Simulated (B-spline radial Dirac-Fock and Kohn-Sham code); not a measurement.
## Elastic scattering of 50 keV electrons by atomic actinium

The computed values come from a radial finite-basis atomic code: relativistic (Dirac) partial waves in the static field of the Dirac-Fock atom with Furness-McCarthy exchange, without polarisation or absorption potentials.

The run's input, task.json:

```json
{"items": [{
  "Z": 89,
  "q": 0,
  "cfg": [[1, 0, 2], [2, 0, 2], [2, 1, 6], [3, 0, 2], [3, 1, 6], [3, 2, 10], [4, 0, 2], [4, 1, 6], [4, 2, 10], [4, 3, 14], [5, 0, 2], [5, 1, 6], [5, 2, 10], [6, 0, 2], [6, 1, 6], [6, 2, 1], [7, 0, 2]],
  "A": 227,
  "rrms": 5.6697,
  "do": "elastic",
  "energies": [[50000, 0]],
  "theta": [0, 1, 2, 3, 5, 7, 10, 15, 20, 25, 30, 40, 50, 60, 70, 80, 90, 100, 110, 120, 130, 140, 150, 160, 170, 180]
}]}
```

Launch: `python xray2_run.py task.json out`

| θ (°) | dσ/dΩ (a₀²/sr) | Sherman function |
| --- | --- | --- |
| 0 | 1460 | 0.000 |
| 1 | 321 | 0.000 |
| 2 | 77.0 | 0.000 |
| 3 | 27.1 | 0.000 |
| 5 | 6.28 | 0.000 |
| 7 | 2.27 | 0.000 |
| 10 | 0.743 | 0.000 |
| 15 | 0.209 | -0.002 |
| 20 | 0.0832 | -0.001 |
| 25 | 0.0390 | 0.004 |
| 30 | 0.0208 | 0.017 |
| 40 | 0.00788 | 0.055 |
| 50 | 0.00384 | 0.083 |
| 60 | 0.00223 | 0.064 |
| 70 | 0.00149 | -0.013 |
| 80 | 0.00109 | -0.128 |
| 90 | 0.000867 | -0.251 |
| 100 | 0.000732 | -0.354 |
| 110 | 0.000647 | -0.417 |
| 120 | 0.000594 | -0.436 |
| 130 | 0.000562 | -0.414 |
| 140 | 0.000541 | -0.361 |
| 150 | 0.000529 | -0.286 |
| 160 | 0.000522 | -0.197 |
| 170 | 0.000519 | -0.101 |
| 180 | 0.000518 | 0.000 |

The total elastic cross section is 1.73 a₀², the first transport cross section 0.0181 a₀² and the second, weighted with (3/2) sin²θ, 0.0360 a₀². The mean deflection is ⟨1 − cos θ⟩ = 0.0105, and 0.23 % of the collisions scatter beyond 90°.

Phase shifts modulo π (rad) for κ = −1 to −5: -0.920, 0.778, -0.007, -0.523, -0.893.
